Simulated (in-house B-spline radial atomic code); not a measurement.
## Ionising Sg8+ with different functionals

Computed with an all-electron radial atomic-structure program (B-spline basis): four-component Dirac-Coulomb Hamiltonian, Fermi nucleus of rms radius 5.96664 fm, spin-restricted, spherical fractional occupations for the functionals, and exact exchange of hybrids averaged over the configuration. The ionisation energy is the difference of two self-consistent energies, [Rn] 5f12 → [Rn] 5f11, without Breit or QED terms; ε is the level of the shell that loses the electron (mean over j). The electron is taken from both j subshells in proportion to 2j + 1, so the result is a j average, not the step between ground levels.

```tsv
method	rung	ΔSCF (eV)	-ε(5f) (eV)
B97-1	global hybrid	?	?
PBE0	global hybrid	154.41	146.32
B3LYP	global hybrid	154.30	145.48
HSE06	range-separated hybrid	?	?
```

Question: What does HSE06 give?

Answer: ΔSCF 154.36 eV, and -ε(5f) = 145.86 eV.

Question: What does B97-1 give?

Answer: ΔSCF 154.34 eV, and -ε(5f) = 145.66 eV.

Question: Among the functionals, which spreads more, the ΔSCF values or the orbital energies?

Answer: The orbital energies: ΔSCF values span about 0.11 eV and the orbital energies 0.84 eV; here energy differences depend much less on the functional than eigenvalues do.

Question: How do they compare with the NIST value?

Answer: NIST lists 152 eV ± 2.2 (tabulated theory, ground level to ground level). Errors run from +2.30 to +2.41 eV; all lie within about twice that uncertainty, so the table can't rank the methods.

Time and hardware: 4 timed runs behind this took 2.5 to 6.7 s of wall time each, on one thread (processor not recorded).
